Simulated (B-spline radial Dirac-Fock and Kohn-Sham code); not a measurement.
# Form factor and incoherent scattering function of Pu⁷⁰⁺

System: Pu⁷⁰⁺ in the configuration [Ar] 3d6.

These are calculated numbers from a radial B-spline solver; the model is configuration-average Dirac-Fock orbitals. f₀ is the Fourier transform of the spherical electron density, S the Waller-Hartree incoherent function, and s = sin θ/λ.

```csv
s (Å⁻¹),f₀,S
0,24.000,0.000
0.05,23.994,0.005
0.1,23.977,0.022
0.15,23.947,0.048
0.2,23.906,0.086
0.25,23.854,0.134
0.3,23.790,0.192
0.35,23.714,0.261
0.4,23.628,0.339
0.45,23.531,0.428
0.5,23.422,0.526
0.6,23.174,0.750
0.7,22.886,1.009
0.8,22.560,1.300
0.9,22.198,1.620
1,21.803,1.967
1.1,21.379,2.337
1.2,20.928,2.727
1.4,19.958,3.553
1.6,18.920,4.422
1.8,17.841,5.311
2,16.744,6.199
2.5,14.070,8.328
3,11.694,10.223
3.5,9.753,11.846
4,8.270,13.215
5,6.410,15.357
6,5.415,16.951
```

f₀ starts at the number of electrons, 24, and has fallen to half at s ≈ 2.94 Å⁻¹. The sum of ⟨r²⟩ over the electrons is 0.3190 bohr².
